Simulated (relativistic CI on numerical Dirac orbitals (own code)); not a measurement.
Method of calculation: Dirac-Coulomb-Breit CI, KLI orbitals optimised for each configuration, a model potential for QED, unscaled Slater integrals (own radial code, finite nucleus).

CI space (outside the closed core [Ar] 3d10): 4s2 4p6 4d7, 4s2 4p6 4d6 4f, 4s2 4p5 4d8, 4s2 4p5 4d7 4f, 4s 4p6 4d8, 4s 4p6 4d7 4f, 4s2 4p6 4d6 5s, 4s2 4p6 4d5 4f 5s, 4s2 4p6 4d6 5p, 4s2 4p5 4d7 5s, 4s2 4p6 4d6 5f, 4s2 4p6 4d5 5s 5p, 4p6 4d8 4f, 4s2 4p6 4d6 6s, 4s 4p6 4d7 5s, 4p6 4d9, 4p5 4d10, 4p5 4d9 4f, 4s2 4p6 4d5 5s2, 4s2 4p6 4d4 4f 5s2, 4s2 4p5 4d5 4f 5s2, 4s 4p6 4d5 4f 5s2, 4p6 4d8 5s, 4p5 4d9 5s, 4p5 4d8 4f 5s, 4p6 4d7 5s2, 4p6 4d6 4f 5s2, 4p5 4d8 5s2, 4p5 4d7 4f 5s2. Double excitations out of closed p, d and f shells are left out; levels of such configurations are missing from the list, as are those of other unlisted configurations, and high levels can miss mixing partners.

At this charge energies of transitions that change n are usually good to better than 1 %, and those within a shell (Δn = 0) to a few per cent.

Outline of the computed level scheme of Sg LXIV. Lowest level of each configuration: 4s2 4p6 4d7 4F_9/2 at 0.000 eV; 4s2 4p6 4d6 4f 4G°_9/2 at 345.441 eV.

Some strong electric-dipole decays among the lowest 45 levels: 4s2 4p6 4d6 4f 4G°_11/2 → 4s2 4p6 4d7 4F_9/2 (8.2e+11 s⁻¹); 4s2 4p6 4d6 4f 2D°_3/2 → 4s2 4p6 4d7 2P_3/2 (5.1e+11 s⁻¹); 4s2 4p6 4d6 4f 2F°_5/2 → 4s2 4p6 4d7 2D_5/2 (3.3e+11 s⁻¹); 4s2 4p6 4d6 4f 2F°_7/2 → 4s2 4p6 4d7 2D_5/2 (3.1e+11 s⁻¹); 4s2 4p6 4d6 4f 2D°_5/2 → 4s2 4p6 4d7 2P_3/2 (1.8e+11 s⁻¹); 4s2 4p6 4d6 4f 2D°_3/2 → 4s2 4p6 4d7 2D_5/2 (1.7e+11 s⁻¹); 4s2 4p6 4d6 4f 4F°_9/2 → 4s2 4p6 4d7 4F_9/2 (1.6e+11 s⁻¹); 4s2 4p6 4d6 4f 2F°_5/2 → 4s2 4p6 4d7 2P_3/2 (8.8e+10 s⁻¹).

LS names give the leading component of a level, which can be under half, so a name can repeat, a term be missing and a line seem to break the LS rules.

Timing: the calculation behind this needed 21 s on one thread of Arm Neoverse N1. The host was shared with other jobs, which can slow a run.
